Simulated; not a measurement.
Isolated molecules relaxed with PBE0-D4/def2-TZVP; ΔE leaves out vibrations. CBS: MP2 limit from def2 TZ/QZ plus the TZ coupled-cluster correction, frozen cores. This one scheme is used for every species. DFT in def2-TZVPP. One conformer a species, not always the lowest.

Consider the formal exchange of groups at the Si–B bond: `B[Si](C)(N)F` + CH₄ → `C[Si](C)(N)F` + BH₃.

```
             level  ΔE (kJ/mol)  difference from CCSD(T)/CBS
            PBE-D4        -13.2                         13.1
         r2SCAN-D4        -22.2                          4.1
           PBE0-D4        -19.9                          6.4
           ωB97X-V        -24.9                          1.4
            B2PLYP        -25.2                          1.1
              PBE0        -18.6                          7.7
SCS-MP2/def2-TZVPP        -30.9                         -4.6
    MP2/def2-QZVPP        -32.4                         -6.1
     MP2/CBS(def2)        -32.2                         -5.9
    CCSD/CBS(def2)        -26.9                         -0.6
       CCSD(T)/CBS        -26.3                            0
```

Largest T1 diagnostic among the species: 0.011.

From PBE to PBE0 (25 % exact exchange), in def2-TZVPP and without D4, ΔE moves by −6.9 kJ/mol.

CCSD(T)/CBS has its own doubt, a few kJ/mol and more with outer-core shells, so smaller differences from it don't rank the levels.

Wall times of runs on species here (4 to 13 atoms): PBE-D4/def2-TZVPP single point (4 runs), 0.3 to 2.7 s each; CCSD(T)/def2-TZVPP single point (4 runs), 0.55 s to 3.2 min each. They ran on 2 to 4 threads of Arm Neoverse V1 or Intel Xeon at 2.8 GHz (where recorded). Some hosts were shared with other jobs. The program was a development build.
